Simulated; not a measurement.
Values are calculated unless marked as measured or tabulated.
Mt, configuration [Hg] 5f14 6p5 6d7 7s2 7p1 (a chosen configuration; the ground configuration is not known). Level of theory: scalar-relativistic Kohn-Sham, PBE, spin-unpolarised, spherical densities, point nucleus (a radial shooting solver on a logarithmic mesh with Libxc functionals).

Normalised radial functions P(r) = r R(r), r in bohr:

```
   r/bohr * 5f, o 7p (the largest magnitude, 1.26, reaches the edge; | marks zero, & curves that meet)
0.0007585                             &
0.0008901                             &
 0.001053                             &
 0.001236                             &
 0.001462                             &
 0.001715                             &
 0.002029                             &
   0.0024                             &
 0.002817                             &
 0.003332                             &
  0.00391                             &
 0.004625                             &
 0.005428                             &
 0.006421                             &
 0.007535                             &
 0.008913                             *o
  0.01054                             *o
  0.01237                             *o
  0.01464                             *o
  0.01718                             *o
  0.02032                             *o
  0.02384                             *o
  0.02821                             *o
   0.0331                             |&
  0.03916                             |&
  0.04632                             o *
  0.05436                             o *
   0.0643                            o|   *
  0.07546                            o|    *
  0.08926                           o |      *
   0.1047                            o|         *
   0.1239                             o           *
   0.1454                             |o            *
    0.172                             | o            *
   0.2035                             | o           *
   0.2388                             | o        *
   0.2825                             |o   *
   0.3315                          * o|
   0.3921                  *       o  |
   0.4601          *               o  |
   0.5443    *                      o |
   0.6388  *                          o
   0.7556   *                         |  o
   0.8939       *                     |    o
    1.049            *                |    o
    1.241                 *           |  o
    1.456                     *       |o
    1.723                         *o  |
    2.021                       o   * |
    2.391                    o       *|
    2.806                  o          *
    3.319                  o          *
    3.927                  o          *
    4.608                   o         *
    5.451                     o       *
    6.397                       o     *
    7.567                         o   *
     8.88                          o  *
     10.5                            o*
    12.33                            o*
    14.58                             &
```

5f: eigenvalue -56.387 eV, 1 radial node at r = 0.315 bohr, <r> = 0.772 bohr, 90 % of the charge inside 1.17 bohr. 7p: eigenvalue -2.198 eV, 5 radial nodes at r = 0.0471, 0.133, 0.298, 0.631, 1.50 bohr, <r> = 4.28 bohr, 90 % of the charge inside 6.62 bohr.

Run time: the run behind this needed 0.24 s of wall time on one thread (processor not recorded).
